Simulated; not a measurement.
Ionisation ladder of chromium, from Cr I to Cr XXII. Each ion is in the ground configuration listed by NIST, and IE = E(next ion) - E(this ion). All-electron calculation, Dirac Kohn-Sham, exchange-only PBE, spin-unpolarised, spherical densities, finite nucleus; open shells fill j = l - 1/2 first; Fermi nuclear charge, rms radius 3.6452 fm. Program: a radial shooting solver on a logarithmic mesh with Libxc functionals.

| species | configuration | IE, Delta-SCF (eV) | -e(HOMO) (eV) | HOMO | IE, NIST (eV) | kind | error (eV) |
|---|---|---|---|---|---|---|---|
| Cr I | [Ar] 3d5 4s1 | 6.467 | 2.184 | 3d5/2 | 6.767 | exp. | -0.300 |
| Cr II | [Ar] 3d5 | 15.138 | 9.100 | 3d5/2 | 16.486 | exp. | -1.348 |
| Cr III | [Ar] 3d4 | 29.721 | 21.911 | 3d3/2 | 30.96 | exp. | -1.238 |
| Cr IV | [Ar] 3d3 | 47.212 | 38.023 | 3d3/2 | 49.16 | semi-emp. | -1.948 |
| Cr V | [Ar] 3d2 | 67.161 | 56.808 | 3d3/2 | 69.46 | semi-emp. | -2.299 |
| Cr VI | [Ar] 3d1 | 89.258 | 77.871 | 3d3/2 | 90.635 | exp. | -1.377 |
| Cr VII | [Ar] | 159.11 | 146.72 | 3p3/2 | 160.3 | semi-emp. | -1.2 |
| Cr VIII | [Ne] 3s2 3p5 | 184.53 | 171.67 | 3p3/2 | 184.8 | semi-emp. | -0.2 |
| Cr IX | [Ne] 3s2 3p4 | 210.84 | 197.54 | 3p3/2 | 209.5 | semi-emp. | +1.3 |
| Cr X | [Ne] 3s2 3p3 | 237.99 | 224.28 | 3p3/2 | 244.5 | semi-emp. | -6.5 |
| Cr XI | [Ne] 3s2 3p2 | 267.54 | 253.39 | 3p1/2 | 270.8 | semi-emp. | -3.3 |
| Cr XII | [Ne] 3s2 3p1 | 296.28 | 281.81 | 3p1/2 | 297 | semi-emp. | -0.4 |
| Cr XIII | [Ne] 3s2 | 354.75 | 340.24 | 3s1/2 | 354.7 | semi-emp. | +0.1 |
| Cr XIV | [Ne] 3s1 | 384.12 | 369.32 | 3s1/2 | 384.16 | semi-emp. | 0.0 |
| Cr XV | [Ne] | 1011.3 | 967.58 | 2p3/2 | 1011.6 | semi-emp. | -0.3 |
| Cr XVI | [He] 2s2 2p5 | 1100.6 | 1055.5 | 2p3/2 | 1097 | semi-emp. | +3.4 |
| Cr XVII | [He] 2s2 2p4 | 1192.3 | 1146.0 | 2p3/2 | 1188 | semi-emp. | +4.3 |
| Cr XVIII | [He] 2s2 2p3 | 1286.4 | 1239.0 | 2p3/2 | 1295 | semi-emp. | -8.4 |
| Cr XIX | [He] 2s2 2p2 | 1393.9 | 1344.9 | 2p1/2 | 1395 | semi-emp. | -0.6 |
| Cr XX | [He] 2s2 2p1 | 1492.9 | 1443.1 | 2p1/2 | 1495 | semi-emp. | -2.2 |
| Cr XXI | [He] 2s2 | 1636.1 | 1594.3 | 2s1/2 | 1634.1 | semi-emp. | +2.0 |
| Cr XXII | [He] 2s1 | 1717.7 | 1677.5 | 2s1/2 | 1721.2 | theory | -3.5 |

Reference values: NIST Atomic Spectra Database (exp. = measured, semi-emp. = semi-empirical, theory = theoretical value adopted there). Errors are taken from the NIST values before rounding. The ionisation energy per charge of the ion left behind rises most, in proportion, at Cr XV ([Ne]), from 27.437 to 67.422 eV. Against the entries that are not theoretical the mean signed error is -1.4 % and the largest -8.2 %. Spin polarisation and multiplet splitting are left out, so open shells lie too high by an amount that depends on their filling.

Beside tabulated values, note that spin-unpolarised runs miss the spin-polarisation part of the exchange energy of open shells.

Cost: 23 timed runs behind this took 0.02 to 0.11 s of wall time each (median 0.06 s), on one thread (processor not recorded).
